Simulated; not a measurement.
GaMe2Br (C2H6BrGa). Charge 0, multiplicity 1. Geometry r2SCAN-D4/def2-SVP, basis def2-TZVP.

```csv
run,HOMO (eV),LUMO (eV)
A,-9.79,0.71
B,-6.53,-2.05
C,-6.37,-1.77
D,-9.92,0.93
E,-7.21,-1.34
F,-8.69,-0.22
```

HSE06 is defined as in plane-wave codes, on full-range PBE exchange.

**Question.** The runs used BHLYP, HSE06, LDA (SPW92), PBE, ωB97M-V, ωB97X-V. Estimate which is which.

**Answer.** A ωB97M-V (range-separated); B LDA (SPW92) (0 % exact exchange); C PBE (0 % exact exchange); D ωB97X-V (range-separated); E HSE06 (range-separated); F BHLYP (50 % exact exchange). Exact exchange lowers occupied and raises empty levels; among semilocal functionals meta-GGAs tend to open the gap a little, and such runs are hard to tell apart. The gap grows from 4.48 eV (LDA (SPW92)) to 10.86 eV (ωB97X-V).

Cost: 6 timed runs behind this (inputs of 10 atoms) took 0.9 to 7 s of wall time each (median 3 s), on 4 threads of Arm Neoverse V2. The hosts were shared, and the program was a development build.
